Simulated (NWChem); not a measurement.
System: C2H3ClO2Si; SMILES Cl[SiH]1OC=CO1

```xyz
9

Cl    -0.4361     1.9801     0.0000
Si     0.6642     0.2528     0.0000
O      0.2150    -0.7817     1.2462
C     -0.4167    -1.8604     0.6696
C     -0.4167    -1.8604    -0.6696
O      0.2150    -0.7817    -1.2462
H      2.0918     0.6133     0.0000
H     -0.8499    -2.5971     1.3442
H     -0.8499    -2.5971    -1.3442
```
Atoms are numbered in this order, from 1.

Structure relaxed at the PBE0/def2-SVP level.

**Question.** Give the principal values of the shielding tensors (ppm) of Cl1, Si2, O3, C4 from PBE0/pcSseg-1, GIAO (NWChem), with their diamagnetic and paramagnetic parts as GIAO splits them.

**Answer.** 
| atom | σ11 | σ22 | σ33 | isotropic | diamagnetic | paramagnetic |
|---|---|---|---|---|---|---|
| Cl1 | 676.1 | 782.2 | 1015.6 | 824.6 | 1148.8 | -324.2 |
| Si2 | 337.5 | 359.7 | 365.9 | 354.3 | 879.8 | -525.5 |
| O3 | 138.6 | 186.3 | 279.6 | 201.5 | 393.1 | -191.6 |
| C4 | -45.9 | 76.4 | 107.4 | 46.0 | 251.5 | -205.5 |
